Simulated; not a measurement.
Two structures of CH6S2Si, closed shell, reached by relaxing down either side of one saddle point (PBE0-D4/def2-TZVP). Energies are electronic, without zero-point energy. Basis: def2-TZVPP and def2-QZVPP; cores frozen in the correlated methods. Extrapolation: Hartree–Fock as exp(−7.88 √X), correlation as X^−2.97. First:

```json
{"atom": "Si1", "x (Å)": "-0.3092", "y (Å)": "0.4763", "z (Å)": "-0.0023"}
{"atom": "S2", "x (Å)": "1.4811", "y (Å)": "1.3826", "z (Å)": "-0.7425"}
{"atom": "S3", "x (Å)": "-1.5713", "y (Å)": "-0.2340", "z (Å)": "-1.5744"}
{"atom": "H4", "x (Å)": "-0.6260", "y (Å)": "-1.0181", "z (Å)": "-2.1207"}
{"atom": "H5", "x (Å)": "-1.1756", "y (Å)": "1.4672", "z (Å)": "0.6834"}
{"atom": "C6", "x (Å)": "0.2553", "y (Å)": "-0.8652", "z (Å)": "1.1560"}
{"atom": "H7", "x (Å)": "0.8405", "y (Å)": "2.2130", "z (Å)": "-1.5818"}
{"atom": "H8", "x (Å)": "0.8551", "y (Å)": "-1.6084", "z (Å)": "0.6262"}
{"atom": "H9", "x (Å)": "-0.6102", "y (Å)": "-1.3681", "z (Å)": "1.5924"}
{"atom": "H10", "x (Å)": "0.8603", "y (Å)": "-0.4454", "z (Å)": "1.9637"}
```

Second:

Si1  (-0.832, 0.192, 0.096)
S2  (1.159, 1.180, -1.146)
S3  (-2.035, -0.448, -1.322)
H4  (1.162, 0.128, -1.985)
H5  (-1.039, 1.492, 0.800)
C6  (0.181, -0.923, 1.196)
H7  (0.310, 1.864, -1.934)
H8  (0.623, -1.743, 0.627)
H9  (-0.492, -1.365, 1.938)
H10  (0.963, -0.378, 1.730)
(Å)

Question: Which bonds change from the first to the second?

Answer: CH₆S₂Si ([CH3][SiH]([SH])[SH]) → CH₄SSi ([CH3][SiH][S]) + H₂S (still joined by a long Si–S bond); bonds formed: S2–H4; bonds broken: S3–H4; bonds weakened to dative contacts: Si1–S2.

Question: Give the saddle point's structure and its height above each. (An estimate is asked for; the value comes from the calculation.)

Answer: The calculation gives: 1.644 eV above the first and 0.240 eV above the second (CCSD(T) at an estimated basis limit (MP2 extrapolated from triple and quadruple zeta, plus CCSD(T) − MP2 in triple zeta)).
```
10
angstrom
Si -0.6313 0.1952 0.0153
S 1.2223 0.9381 -1.3019
S -1.6434 -0.5470 -1.5580
H 0.2146 0.1632 -2.0141
H -1.0285 1.4755 0.6656
C 0.2039 -0.9008 1.2633
H 0.6008 2.0811 -1.6385
H 0.7382 -1.7155 0.7710
H -0.5685 -1.3483 1.8965
H 0.8920 -0.3415 1.9010
```

T1 diagnostic: at most 0.013.

Labels in which every atom is bracketed show which atoms are joined, not bond orders.

For scale, one of the runs: CCSD(T)/def2-TZVPP, 241 basis functions (an equivalent command: `dft run in.yaml --threads 4`). The run took 89 s on 4 CPU threads (shared host), with 4.2 GiB of host memory at its peak.
